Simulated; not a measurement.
Results of a calculation; reference values are marked as such.
Hg4+, 76 electrons, occupied as [Xe] 4f14 5d8. Level of theory: Dirac Kohn-Sham, PBEsol, spin-unpolarised, spherical densities, finite nucleus; open shells are shared between the two j in proportion to 2j + 1; Fermi nuclear charge, rms radius 5.4648 fm (a radial shooting solver on a logarithmic mesh with Libxc functionals).

X-ray form factor f0, the Fourier transform of the density (f0(0) = 76):

| sin(theta)/lambda (1/angstrom) | f0 (electrons) |
|---|---|
| 0.05 | 75.383 |
| 0.1 | 73.617 |
| 0.15 | 70.928 |
| 0.2 | 67.623 |
| 0.25 | 64.007 |
| 0.3 | 60.338 |
| 0.4 | 53.474 |
| 0.5 | 47.644 |
| 0.6 | 42.800 |
| 0.8 | 35.124 |
| 1 | 29.093 |
| 1.25 | 23.311 |
| 1.5 | 19.320 |
| 2 | 14.956 |

Time and hardware: the calculation behind this needed 0.3 s of wall time on one thread (processor not recorded).
